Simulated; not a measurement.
Sc4+, configuration [Ne] 3s2 3p5.

Calculated with a radial shooting solver on a logarithmic mesh with Libxc functionals: non-relativistic Kohn-Sham, LDA (Slater exchange, VWN5 correlation), spin-polarised, spherical densities, point nucleus; open shells are filled with parallel spins first.

Energy parts (hartree):
| part | energy |
|---|---|
| total | -754.31764 |
| kinetic | 753.27261 |
| electron-nucleus | -1753.95445 |
| Hartree | 281.73458 |
| exchange-correlation | -35.37038 |

Orbitals (lengths in bohr, moments of r in powers of bohr; <r^-3> diverges for s and p1/2; r(max) is where P^2 peaks):
orbital  occ.  eigenvalue (hartree)  <r^-3>   r(max)
1s up       1             -162.2850       -  0.04846
1s down     1             -162.2702       -  0.04846
2s up       1             -19.28398       -   0.2865
2s down     1             -19.26918       -   0.2865
2p up       3             -16.32372   218.5   0.2330
2p down     3             -16.30544   218.4   0.2331
3s up       1              -3.87325       -   0.9149
3s down     1              -3.82021       -   0.9155
3p up       3              -3.08755   28.25   0.9384
3p down     2              -3.03644   28.04   0.9396

The highest occupied level is 3p down at -82.626 eV. Summed over all electrons, <r^2> = 10.39 bohr^2, which gives a Langevin (diamagnetic) susceptibility term of -8.23 x 10^-6 cm^3/mol. The spin density at the nucleus is -0.0900 e/bohr^3 (1s -0.2572, 2s -0.0214, 3s 0.1886), a Fermi contact field of -4.72 T. The density falls to 0.001 e/bohr^3 at r = 2.59 bohr. Virial ratio -V/T = 2.00139. Spin moment in Bohr magnetons: 1. For comparison, the ionisation energy in NIST's Atomic Spectra Database is 91.95 eV (semi-empirical). In exact Kohn-Sham theory the highest level is minus the ionisation energy, but local and semilocal functionals leave it too shallow, through self-interaction and a potential that decays too fast; potentials with the right tail come closer.

Timing: the run behind this took 0.08 s of wall time on one thread of Arm Neoverse V2. The host was shared with other jobs, which can slow a run.
